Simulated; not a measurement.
Geometry (Å), basis def2-TZVPD:
```xyz
4

Si    -1.13072    -0.21438    -0.19786
Cl     1.10415     0.11807     0.10161
H     -1.48225     1.28364    -0.26245
H     -1.45830    -0.28948     1.30509
```

Output of a run of the program:

```
WARN dft: RAYON_NUM_THREADS=1 ignored (pool sized by the plan → 1); use --threads N
Functional definition: B2GP-PLYP
integrals: 0.06 GiB planned
689 factors; integrals over basis functions are off by at most 8.4e-4 eV
mean field: 0.32 GiB planned
mean field evaluation 1: about -20421.0164 eV, gradient 1.6e1 eV
mean field evaluation 2: about -20421.0758 eV, gradient 1.6e1 eV
mean field evaluation 4: about -20421.9009 eV, gradient 9.4e-1 eV
mean field evaluation 8: about -20421.9104 eV, gradient 5.7e-2 eV
mean field evaluation 16: about -20421.9105 eV, gradient 8.0e-5 eV
mean field -20421.91048618 eV, -750.4913678992 hartree, gradient 7.8e-6 eV, S^2 0.000000; 0 other end points of the search recorded, 0 dependent functions left out
10 core orbitals not correlated
reference -20421.91059655 eV, -750.4913719549 hartree; 7, 7 occupied and 90, 90 virtual orbitals, 689 factors
second order -10.12240858 eV of doubles, -0.00000000 eV of singles
Total energy: -20425.55466363 eV, -750.6252889503 hartree
```

### Question
Write an input that produces this run.

### Answer
This is not unique; one that fits is 
Input:
```yaml
crystal:
  periodic: [false, false, false]
  atoms:
    - {symbol: Si, position_ang: [-1.13071627, -0.21437975, -0.19786288]}
    - {symbol: Cl, position_ang: [1.10415170, 0.11806772, 0.10161408]}
    - {symbol: H, position_ang: [-1.48225327, 1.28364396, -0.26245164]}
    - {symbol: H, position_ang: [-1.45829783, -0.28947871, 1.30509270]}
basis:
  gaussian:
    orbitals: def2-TZVPD
hamiltonian:
  xc: {name: B2GP-PLYP}
total_charge: -1
magnetization: {spin_polarized: false}
correlation: {electrons: outside_noble_gas}
```
